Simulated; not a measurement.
Polarisabilities and homonuclear dispersion coefficients (atomic units). Method: non-relativistic Kohn-Sham, LDA (Slater exchange, Perdew-Wang correlation), spin-polarised, spherical densities, point nucleus; computed with a radial shooting solver on a logarithmic mesh with Libxc functionals. Response by self-consistent Sternheimer equations with the Hartree and adiabatic LDA kernel. "Uncoupled" leaves out the induced potential. Quadrupole and octupole values are given only where no p, d or f shell is open. The Sternheimer factor gamma scales a distant field gradient at the nucleus by 1 - gamma.

species  configuration  alpha1 (bohr^3)  alpha1, uncoupled  alpha2 (bohr^5)  alpha3 (bohr^7)       C6       C8  Sternheimer gamma  recommended alpha1
Ne                [Ne]            3.052              3.483            9.680            65.24    7.396    114.8              -10.3    2.6611 +/- 3e-05
Mg2+              [Ne]           0.5136             0.5822           0.6082            1.287   0.6243    3.768              -3.51                   -
Al3+              [Ne]           0.2834             0.3191           0.2446           0.3616   0.2659    1.178              -2.56                   -
Si4+              [Ne]           0.1716             0.1919           0.1136           0.1249   0.1285   0.4382              -1.99                   -
P5+               [Ne]           0.1109             0.1232          0.05828          0.04974  0.06792   0.1845              -1.62                   -
S6+               [Ne]          0.07518            0.08305          0.03222          0.02202  0.03845  0.08532              -1.36                   -
Cl7+              [Ne]          0.05295            0.05818          0.01888          0.01058  0.02298  0.04248              -1.16                   -
Ar8+              [Ne]          0.03846            0.04205          0.01160         0.005430  0.01435  0.02246              -1.02                   -

Recommended values: Schwerdtfeger and Nagle, table of static dipole polarisabilities (2023 update), measured or computed.

Timing: 8 timed runs behind this took 0.44 to 0.56 s of wall time each (median 0.46 s), on one thread (processor not recorded).
